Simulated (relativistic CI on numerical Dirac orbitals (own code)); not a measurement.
Level scheme of Rn⁵⁺

These numbers are calculated, not measured: Dirac-Coulomb-Breit CI, orbitals from a KLI potential per configuration, model QED (radiative potential, 1s self-energy scaled to tabulated hydrogen-like ionisation energies), valence Slater integrals scaled by 0.85, P86 correlation energy added to each configuration (own radial code, finite nucleus).

Configuration list (outside the closed core [Xe] 4f14): 5d10 6s2 6p, 5d10 6s 6p2, 5d10 6s2 6d, 5d10 6p3, 5d10 6s2 5f, 5d10 6s 6p 6d, 5d10 6s2 6f, 5d10 6s2 7s, 5d10 6s2 7p, 5d10 6s2 6g, 5d10 6s 6p 6f, 5d10 6s2 7d, 5d10 6s2 8s, 5d10 6s 6p 5f, 5d10 6s 6p 6g, 5d10 6s2 8p, 5d10 6s 6p 7s, 5d10 6s2 5g, 5d9 6s2 6p 5f, 5d10 6p2 5f, 5d10 6p2 6d, 5d10 6s 5f2, 5d10 6s 6d2, 5d10 6s2 8d, 5d10 6s 6p 7p, 5d9 6s2 6p2, 5d10 6p2 6f, 5d10 6s 6p 7d, 5d10 6s 6p 8s, 5d10 6p 5f2, 5d10 5f2 6d, 5d10 5f3, 5d10 5f2 6f, 5d10 5f2 7s, 5d10 6p 6d2, 5d10 6d3, 5d10 5f 6d2, 5d10 6d2 6f, 5d10 6d2 7s, 5d10 6s 5f 6d, 5d10 6p 6f2, 5d10 6d 6f2, 5d10 5f 6f2, 5d10 6f3, 5d10 6f2 7s, 5d10 6p 5g2, 5d10 5g2 6d, 5d10 5f 5g2, 5d10 5g2 6f, 5d10 5g2 7s. Double excitations out of closed p, d and f shells are left out; levels of such configurations are missing from the list, as are those of other unlisted configurations, and high levels can miss mixing partners. These lack a partner that the ground configuration has and come out too high: 5d9 6s2 6p 5f, 5d9 6s2 6p2, 5d10 6s2 7p, 5d10 6s2 6g, 5d10 6s2 7d.

The lowest level is 5d10 6s2 6p 2P°_1/2, with 99 % of that term; Hund's rules for 5d10 6s2 6p give 2P° with J = 1/2, in agreement.

```
No.  Configuration  Term    J   E (eV)   %   Next component (%)  Landé g  jj configuration (%)
  1    5d10 6s2 6p   2P°  1/2   0.0000  99       1 5d10 6p3 2P°    0.665            6p1/2 (99)
  2    5d10 6s2 6p   2P°  3/2   5.4954  98       1 5d10 6p3 2P°    1.334            6p3/2 (98)
  3    5d10 6s 6p2    4P  1/2  12.6894  77                17 2S    2.441       6s 6p1/2^2 (87)
  4    5d10 6s 6p2    4P  3/2  16.4286  95                 4 2D    1.692   6s 6p1/2 6p3/2 (97)
  5    5d10 6s 6p2    4P  5/2  17.6974  56                41 2D    1.424   6s 6p1/2 6p3/2 (91)
  6    5d10 6s 6p2    2D  3/2  19.4373  73                16 2P    0.910   6s 6p1/2 6p3/2 (85)
  7    5d10 6s 6p2    2P  1/2  20.4664  72                15 4P    1.119   6s 6p1/2 6p3/2 (83)
  8    5d10 6s 6p2    4P  5/2  22.5806  39                39 2D    1.360       6s 6p3/2^2 (77)
  9    5d10 6s2 6d    2D  3/2  24.1353  82    13 5d10 6s 6p2 2P    0.872            6d3/2 (82)
 10    5d10 6s2 5f   2F°  5/2  25.0518  98    1 5d10 6p2 5f 2F°    0.857            5f5/2 (98)
 11    5d10 6s2 5f   2F°  7/2  25.1136  98    1 5d10 6p2 5f 2F°    1.143            5f7/2 (98)
 12    5d10 6s2 6d    2D  5/2  25.4073  75    17 5d10 6s 6p2 2D    1.217            6d5/2 (75)
 13    5d10 6s 6p2    2S  1/2  26.0635  66                19 2P    1.797       6s 6p3/2^2 (88)
 14    5d10 6s 6p2    2P  3/2  26.4497  66                20 2D    1.193       6s 6p3/2^2 (84)
 15    5d10 6s2 7s    2S  1/2  27.5858  93     4 5d10 6s 6p2 2S    1.981               7s (93)
 16    5d10 6s2 7p   2P°  1/2  32.6147  98  1 5d10 6s 6p 7s 2P°    0.667            7p1/2 (98)
 17       5d10 6p3   2P°  3/2  33.6995  26               25 2D°    1.169            6p3/2 (64)
 18    5d10 6s2 7p   2P°  3/2  34.4053  94  1 5d10 6s 6p 7s 2P°    1.328            7p3/2 (94)
 19  5d10 6s 6p 6d   4F°  3/2  35.1303  79                6 2D°    0.573   6s 6p1/2 6d3/2 (83)
 20  5d10 6s 6p 6d   4F°  5/2  35.7284  59               21 2D°    1.075   6s 6p1/2 6d3/2 (79)
 21  5d10 6s 6p 5f    4G  5/2  36.0076  70                15 4F    0.696   6s 6p1/2 5f5/2 (97)
 22  5d10 6s 6p 6d   2D°  5/2  36.3354  23               19 4P°    1.231   6s 6p1/2 6d5/2 (82)
 23  5d10 6s 6p 5f    4G  7/2  36.3571  38                38 4F    1.157   6s 6p1/2 5f7/2 (80)
 24  5d10 6s 6p 5f    2F  7/2  37.0416  35                29 4G    1.159   6s 6p1/2 5f5/2 (59)
 25  5d10 6s 6p 6d   4F°  7/2  37.1916  66               21 4D°    1.267   6s 6p1/2 6d5/2 (83)
 26  5d10 6s 6p 5f    4F  5/2  37.2212  40                27 4D    1.081   6s 6p1/2 5f7/2 (52)
 27  5d10 6s 6p 6d   4D°  3/2  37.2279  50               28 4P°    1.328   6s 6p1/2 6d3/2 (67)
 28  5d10 6s 6p 5f    4G  9/2  37.2690  45                39 4F    1.225   6s 6p1/2 5f7/2 (88)
 29  5d10 6s 6p 6d   4D°  1/2  37.3443  74               17 2P°    0.328   6s 6p1/2 6d3/2 (88)
 30  5d10 6s 6p 5f    4F  3/2  37.3779  73                13 2D    0.553   6s 6p1/2 5f5/2 (84)
```

Energies count from the lowest computed level; ° marks odd parity. Filled j subshells are mostly left out of the jj labels.

The mean weight of the leading LS term, summed over parents, in these 30 levels is 69 %, and that of the leading jj configuration (from the same eigenvectors) 84 %, so jj coupling describes them better and the LS labels are nominal.

At this charge configurations can still be misplaced by up to about 7 % of their energy. Levels and lines within the n = 5 or 6 shells can be off by up to 10 % or somewhat more, and those that change n by about 2 %, since core polarisation is missing. Levels that differ in their count of f electrons can be misplaced by several ten thousand cm⁻¹, since the correlation energy of f electrons is missing or only estimated; rates across such gaps can be off by orders of magnitude.

LS names give the leading component of a level, which can be under half, so a name can repeat, a term be missing and a line seem to break the LS rules.

Timing: the run behind this took 9.9 s of wall time on one thread of AMD EPYC 7R43 (Zen 3). The host was shared with other jobs.
